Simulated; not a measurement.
All-electron atom: the plutonium ion Pu4+ in [Hg] 5f4 6p5 7p1 (not the ground configuration). All-electron calculation, scalar-relativistic Kohn-Sham, SOGGA, spin-polarised, spherical densities, finite nucleus; open shells are filled with parallel spins first (spin-orbit coupling, left out, can overturn this in heavy ions); Fermi nuclear charge, rms radius 5.8948 fm. Program: a radial shooting solver on a logarithmic mesh with Libxc functionals.

Unscreened Slater integrals over Kohn-Sham orbitals (cm^-1). They are taken over the spin-up orbitals.

F0(7p,7p): 57213
F2(7p,7p): 31965
F0(7p,5f): 72495
F2(7p,5f): 16821
G2(7p,5f): 4442.8
G4(7p,5f): 4142.0
F0(7p,6p): 69822
F2(7p,6p): 21997
G0(7p,6p): 3942.5
G2(7p,6p): 5713.9
F0(7p,6s): 71486
G1(7p,6s): 7239.3
F0(5f,5f): 165670
F2(5f,5f): 83694
F4(5f,5f): 54930
F6(5f,5f): 40404
F0(5f,6p): 135460
F2(5f,6p): 62011
G2(5f,6p): 40708
G4(5f,6p): 30512
F0(5f,6s): 152270
G3(5f,6s): 49121
F0(6p,6p): 121160
F2(6p,6p): 66837
F0(6p,6s): 130700
G1(6p,6s): 82591
F0(6s,6s): 144340

Derived for the open shells (J is the average intra-shell exchange parameter used in DFT+U). 5f: F4/F2 = 0.656, F6/F2 = 0.483, J = (286 F2 + 195 F4 + 250 F6)/6435 = 6954 cm^-1. 6p: J = F2/5 = 13370 cm^-1. 7p: J = F2/5 = 6393 cm^-1.

The run behind this took 0.36 s on one thread (processor not recorded).
